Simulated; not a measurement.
C$_{2}$H$_{6}$FOTa, SMILES `[CH3][Ta]([CH3])(=[O])[F]`. Charge 0, multiplicity 1. Ta: def2 effective core potential. All single points use the PBE0-D4/def2-TZVP geometry.

```xyz
11

C     0.307   -1.680   -0.515
Ta   -0.191    0.398   -0.745
C    -0.183    1.302    1.205
O     1.137    1.093   -1.573
F    -1.808    0.665   -1.668
H     1.201   -1.765    0.115
H    -0.507   -2.236   -0.037
H     0.542   -2.159   -1.470
H    -0.214    2.395    1.156
H     0.746    1.031    1.722
H    -1.029    0.957    1.810
```

Problem. What is the dipole moment at PBE/def2-TZVPP? (Estimate.)

Solution. Computed: 2.84 D, with components (-0.96, -1.45, 2.24) D in this frame, pointing from negative to positive charge.

Problem. And with r2SCAN, B3LYP, ωB97M-V? (Estimate.)

Solution. Computed: r2SCAN 2.99 D, B3LYP 3.03 D, ωB97M-V 3.03 D.

Problem. Give the Mulliken charges with PBE, ωB97M-V, r2SCAN in def2-TZVPP. (An estimate is asked.)

Solution. The calculation gave: 
```json
{"atom": "C1", "PBE": "-0.45", "ωB97M-V": "-0.56", "r2SCAN": "-0.44"}
{"atom": "Ta2", "PBE": "0.84", "ωB97M-V": "1.03", "r2SCAN": "1.06"}
{"atom": "C3", "PBE": "-0.45", "ωB97M-V": "-0.56", "r2SCAN": "-0.44"}
{"atom": "O4", "PBE": "-0.34", "ωB97M-V": "-0.39", "r2SCAN": "-0.41"}
{"atom": "F5", "PBE": "-0.28", "ωB97M-V": "-0.32", "r2SCAN": "-0.33"}
{"atom": "H6", "PBE": "0.12", "ωB97M-V": "0.14", "r2SCAN": "0.09"}
{"atom": "H7", "PBE": "0.11", "ωB97M-V": "0.13", "r2SCAN": "0.08"}
{"atom": "H8", "PBE": "0.12", "ωB97M-V": "0.14", "r2SCAN": "0.10"}
{"atom": "H9", "PBE": "0.12", "ωB97M-V": "0.14", "r2SCAN": "0.10"}
{"atom": "H10", "PBE": "0.12", "ωB97M-V": "0.14", "r2SCAN": "0.09"}
{"atom": "H11", "PBE": "0.11", "ωB97M-V": "0.13", "r2SCAN": "0.08"}
```

B3LYP here is the variant with VWN-RPA as its local correlation; programs differ in this.

Wall-clock times of runs on this molecule (11 atoms): PBE0-D4/def2-TZVPP single point, 2.6 s; B97M-V/def2-TZVPP single point, 11 s; wB97M-V/def2-TZVPP single point, 12 s; PBE0-D4/def2-TZVP relaxation, 19 s; PBE0-D4/def2-TZVP vibrational analysis, 2.1 min. They ran on 4 threads of Arm Neoverse V2. The hosts were shared, and the program was a development build.
